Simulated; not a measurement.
All-electron atom: the rutherfordium ion Rf2+ in [Rn] 5f14 7s2.

Calculated with a radial shooting solver on a logarithmic mesh with Libxc functionals: Dirac Kohn-Sham, OLYP, spin-unpolarised, spherical densities, finite nucleus; Fermi nuclear charge, rms radius 5.95 fm (estimated from 0.836 A^(1/3) + 0.57 fm).

Energy parts (eV):
part                       energy
total                 -1053731.07
kinetic                1397704.44
electron-nucleus      -2818156.08
Hartree                 383512.43
exchange-correlation    -16791.86

Orbitals (lengths in bohr, moments of r in powers of bohr):
orbital  occ.  eigenvalue (eV)      <r^2>   <1/r>  small-component weight
1s1/2       2        -157124.7  0.0001815   155.8                1.71e-01
2s1/2       2        -30852.78   0.002613   40.68                4.13e-02
2p1/2       2        -29943.72   0.001736   40.86                4.17e-02
2p3/2       4        -22754.33   0.002887   26.31                3.32e-02
3s1/2       2        -8097.750    0.01705   14.53                1.44e-02
3p1/2       2        -7666.608    0.01506   14.49                1.45e-02
3p3/2       4        -5957.599    0.02105   10.61                1.19e-02
3d3/2       4        -5281.836    0.01554   10.52                1.18e-02
3d5/2       6        -4964.009    0.01709   9.851                1.12e-02
4s1/2       2        -2220.104    0.07723   6.225                5.49e-03
4p1/2       2        -2015.554    0.07567   6.129                5.40e-03
4p3/2       4        -1543.135     0.1007   4.804                4.42e-03
4d3/2       4        -1222.045    0.09700   4.635                4.20e-03
4d5/2       6        -1140.210     0.1044   4.399                3.98e-03
4f5/2       6        -716.7966    0.09239   4.172                3.64e-03
4f7/2       8        -693.5157    0.09574   4.083                3.55e-03
5s1/2       2        -539.9110     0.3093   2.848                1.97e-03
5p1/2       2        -452.8573     0.3262   2.740                1.86e-03
5p3/2       4        -326.0170     0.4346   2.224                1.48e-03
5d3/2       4        -198.9437     0.5138   2.008                1.25e-03
5d5/2       6        -180.4107     0.5570   1.910                1.16e-03
5f5/2       6         -37.9887      1.015   1.435                6.98e-04
5f7/2       8         -34.9687      1.081   1.392                6.63e-04
6s1/2       2         -95.7414      1.451   1.195                4.95e-04
6p1/2       2         -68.4502      1.755   1.076                4.09e-04
6p3/2       4         -47.4295      2.554  0.8581                2.79e-04
7s1/2       2         -19.8772      9.076  0.4450                7.89e-05

The highest occupied level is 7s1/2 at -19.877 eV. For comparison, the ionisation energy in NIST's Atomic Spectra Database is 23.84 eV (theoretical). In exact Kohn-Sham theory the highest level is minus the ionisation energy, but local and semilocal functionals leave it too shallow, through self-interaction and a potential that decays too fast; potentials with the right tail come closer. The electron density at the nucleus is 1.72e+07 e/bohr^3. The density falls to 0.001 e/bohr^3 at r = 4.27 bohr.

Timing: the run behind this took 0.27 s on one thread (processor not recorded).
